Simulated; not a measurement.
Program: an electronic-structure code.

The input (input.yaml):

```yaml
accuracy: low
crystal:
  lattice:
    - [5.048742, 0.0, 0.0]
    - [2.524371, 4.372339, 0.0]
    - [0.0, 0.0, 19.776426]
  atoms:
    - { symbol: H, position: [0.1666667, 0.1666667, 0.0505653] }
    - { symbol: H, position: [0.6666667, 0.1666667, 0.0505653] }
    - { symbol: H, position: [0.1666667, 0.6666667, 0.0505653] }
    - { symbol: H, position: [0.6666667, 0.6666667, 0.0505653] }
    - { symbol: C, position: [0.1666667, 0.1666667, 0.106187] }
    - { symbol: C, position: [0.6666667, 0.1666667, 0.106187] }
    - { symbol: C, position: [0.1666667, 0.6666667, 0.106187] }
    - { symbol: C, position: [0.6666667, 0.6666667, 0.106187] }
    - { symbol: C, position: [-0.1666667, 0.3333333, 0.1322426] }
    - { symbol: C, position: [0.3333333, 0.3333333, 0.1322426] }
    - { symbol: C, position: [-0.1666667, 0.8333333, 0.1322426] }
    - { symbol: C, position: [0.3333333, 0.8333333, 0.1322426] }
    - { symbol: C, position: [-0.1666667, 0.3333333, 0.2104091] }
    - { symbol: C, position: [0.3333333, 0.3333333, 0.2104091] }
    - { symbol: C, position: [-0.1666667, 0.8333333, 0.2104091] }
    - { symbol: C, position: [0.3333333, 0.8333333, 0.2104091] }
    - { symbol: C, position: [0.0, 0.0, 0.2364647] }
    - { symbol: C, position: [0.5, 0.0, 0.2364647] }
    - { symbol: C, position: [0.0, 0.5, 0.2364647] }
    - { symbol: C, position: [0.5, 0.5, 0.2364647] }
    - { symbol: H, position: [0.0, 0.5, 0.2920864] }
    - { symbol: H, position: [0.5, 0.5, 0.2920864] }
    - { symbol: C, position: [0.2299931, 0.7136604, 0.410275], spin: 1.0 }
    - { symbol: H, position: [0.0352818, 0.696185, 0.4284785] }
    - { symbol: H, position: [0.4428669, 0.5194914, 0.4284785] }
    - { symbol: H, position: [0.2137212, 0.9254745, 0.4284785] }
magnetization:
  spin_polarized: true
basis:
  ecutwfc: 420.0
kpoints:
  mp_grid: { grid: [2, 2, 1] }
hamiltonian:
  xc: pbe
  pseudopotentials: { kind: paw, paw: { folder: soft_1 } }
scf:
  occupations: { method: fermi_dirac, width: 0.05 }
  lower_state_search: "off"
  max_iter: 70
md:
  timestep: 0.5
  n_steps: 25
  ensemble: nvt_langevin
  initial_velocities: zero
  seed: 386912
  initial_site_velocities:
    - { site: 22, velocity: [0.0, 0.0, -0.113291] }
    - { site: 23, velocity: [0.0, 0.0, -0.113291] }
    - { site: 24, velocity: [0.0, 0.0, -0.113291] }
    - { site: 25, velocity: [0.0, 0.0, -0.113291] }
  constraints: [{ sites: [0, 1, 2, 3, 4, 5, 6, 7, 8, 9, 10, 11] }]
  temperature_schedule: [{ n_steps: 500, end_temperature: 100.0 }]
```

Run as:

```bash
$ dft run input.yaml --threads 1 --pin off --max-ram 3072MiB --backend cpu --events-out ev --progress --plain --runs-dir out
```

Question: What happens when this is run?

Answer: The input was rejected before any iteration.

```
Error: 2 input errors — fix all and re-run
  1. invalid value for `md.temperature`: is required — the nvt_* ensembles, npt_langevin and the maxwell_boltzmann velocity draw need a target temperature in K
  2. invalid value for `md.initial_site_velocities`: a typed velocity only applies to ensemble: nve — a thermostat acts on every atom and takes it away within about 1/md.friction (nvt_langevin, npt_langevin) or a few md.nose_hoover.tau (nvt_nose_hoover); run nve, or drop the list
```

Time and hardware: the PBE dynamics run behind this (26 atoms in its input) lasted 0.03 s of wall time on one thread of Intel Xeon Platinum 8488C (Sapphire Rapids). The host was shared with other jobs. The program was a development build.
